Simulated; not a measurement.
Isoelectronic series with 18 electrons, each ion in its NIST ground configuration. Method: Dirac Kohn-Sham, PBE, spin-unpolarised, spherical densities, point nucleus; computed with a radial shooting solver on a logarithmic mesh with Libxc functionals. Total energies (hartree) and orbital eigenvalues (hartree) (* marks an orbital that is empty in some or all of the ions):

| ion | configuration | E (hartree) | 4s1/2* | 3d5/2* | 3d3/2* | 3p3/2 | 3p1/2 |
|---|---|---|---|---|---|---|---|
| Pu76+ | [Ar] | -22517.6790 | -223.2600 | -351.5518 | -360.6303 | -373.5502 | -415.9383 |
| Es81+ | [Ar] | -25518.4212 | -256.0994 | -397.5273 | -409.0141 | -422.8539 | -478.4285 |
| Rf86+ | [Ar] | -28829.7289 | -292.3185 | -446.3608 | -460.7199 | -475.5018 | -547.9806 |
| Mt91+ | [Ar] | -32506.4828 | -332.4174 | -498.0572 | -515.8134 | -531.5583 | -625.8255 |

Run times: 4 timed runs behind this took 0.05 s of wall time each, on one thread (processor not recorded).
